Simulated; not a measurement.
# C3HZn: where a starting geometry ends

The starting geometry of this gas-phase doublet was optimised with GFN2-xTB.

```xyz
5

C     0.3842   -0.0025   -0.5560
C    -0.0041   -1.1674   -0.7029
C     0.9163    1.2130   -0.6754
Zn    0.5204    2.1916    0.9768
H    -0.3206   -2.1574   -0.8509
```

**Question.** Predict what becomes of its bonds when it is optimised with B3LYP-D3(BJ)/def2-SVP.

**Answer.** It keeps its bonds.

The energy falls by 0.14 eV over 8 steps:

| step | E − E(last) (eV) |
| --- | --- |
| 1 | 0.144 |
| 2 | 0.063 |
| 3 | 0.023 |
| 4 | 0.008 |
| 5 | 0.002 |
| 6 | 0.000 |
| 7 | 0.000 |
| 8 | 0.000 |

Final geometry (Å):

```
atom    x (Å)    y (Å)    z (Å)
   C   0.3708  -0.0679  -0.5828
   C  -0.0069  -1.2573  -0.7702
   C   0.8151   1.1765  -0.4912
  Zn   0.6363   2.4952   0.9833
   H  -0.3190  -2.2691  -0.9475
```

Frequencies at the end are all real (lowest 91 cm⁻¹). Open shells are spin-unrestricted. Run with an electronic-structure code, 63 s on 1 thread of Arm Neoverse V2 (shared host).
